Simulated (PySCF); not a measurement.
A survey of ²⁹Si NMR shifts

PySCF 2.14.0 with density-fitted response routines calculation with NMR shieldings at PBE0/pcSseg-1/GIAO and structure optimised with PBE0-D3(BJ)/def2-SVP; no solvent, one computed conformer, non-relativistic, fast rotation and ring inversion assumed for equivalent nuclei.

Shieldings were converted by a linear fit to measured shifts: ²⁹Si (scatter 9.7 ppm rms, 23.7 ppm with the 5 outliers that the fit left out vs TMS, solution or neat liquid). A few per cent of atoms miss by over 2 rms, more outside the fitted compound classes.

Task: Give the ²⁹Si shifts of `CCC[SiH2][SiH]([SiH3])[SiH3]`, `C[N+](C)(C)[AlH2-][CH2][SiH3]`, `CC[SiH2][Si@@H]([SiH3])[SiH2]C`, `C[SiH2][C@H]([SiH3])[SiH2]C[SiH3]`, `CCC[SiH2][SiH2][SiH2][SiH3]`.

Result: 
```tsv
compound	environment	δ (ppm)
[CH3:1][CH2:2][CH2:3][SiH2:4][SiH:5]([SiH3:6])[SiH3:7]	Si4: silicon bonded to C, Si, 2 H	-64.1
[CH3:1][CH2:2][CH2:3][SiH2:4][SiH:5]([SiH3:6])[SiH3:7]	Si6/7: silicon bonded to Si, 3 H (×2)	-99.5
[CH3:1][CH2:2][CH2:3][SiH2:4][SiH:5]([SiH3:6])[SiH3:7]	Si5: silicon bonded to 3 Si, H	-125.5
C[N+](C)(C)[AlH2-][CH2][SiH3]	silicon bonded to C, 3 H	-69.7
[CH3:1][CH2:2][SiH2:3][Si@@H:4]([SiH3:5])[SiH2:6][CH3:7]	Si3: silicon bonded to C, Si, 2 H	-62.5
[CH3:1][CH2:2][SiH2:3][Si@@H:4]([SiH3:5])[SiH2:6][CH3:7]	Si6: silicon bonded to C, Si, 2 H	-68.4
[CH3:1][CH2:2][SiH2:3][Si@@H:4]([SiH3:5])[SiH2:6][CH3:7]	Si5: silicon bonded to Si, 3 H	-102.3
[CH3:1][CH2:2][SiH2:3][Si@@H:4]([SiH3:5])[SiH2:6][CH3:7]	Si4: silicon bonded to 3 Si, H	-126.0
[CH3:1][SiH2:2][C@H:3]([SiH3:4])[SiH2:5][CH2:6][SiH3:7]	Si5: silicon bonded to 2 C, 2 H	-43.2
[CH3:1][SiH2:2][C@H:3]([SiH3:4])[SiH2:5][CH2:6][SiH3:7]	Si2: silicon bonded to 2 C, 2 H	-45.9
[CH3:1][SiH2:2][C@H:3]([SiH3:4])[SiH2:5][CH2:6][SiH3:7]	Si4: silicon bonded to C, 3 H	-68.0
[CH3:1][SiH2:2][C@H:3]([SiH3:4])[SiH2:5][CH2:6][SiH3:7]	Si7: silicon bonded to C, 3 H	-71.8
[CH3:1][CH2:2][CH2:3][SiH2:4][SiH2:5][SiH2:6][SiH3:7]	Si4: silicon bonded to C, Si, 2 H	-66.4
[CH3:1][CH2:2][CH2:3][SiH2:4][SiH2:5][SiH2:6][SiH3:7]	Si7: silicon bonded to Si, 3 H	-101.1
[CH3:1][CH2:2][CH2:3][SiH2:4][SiH2:5][SiH2:6][SiH3:7]	Si5: silicon bonded to 2 Si, 2 H	-109.1
[CH3:1][CH2:2][CH2:3][SiH2:4][SiH2:5][SiH2:6][SiH3:7]	Si6: silicon bonded to 2 Si, 2 H	-110.2
```

Timing: 5 timed runs behind this (PBE0/pcSseg-1 NMR shielding; inputs of 23 atoms) took 83 s to 1.8 min of wall time each (median 1.7 min), on one thread of Arm Neoverse N1. The hosts were shared with other jobs.
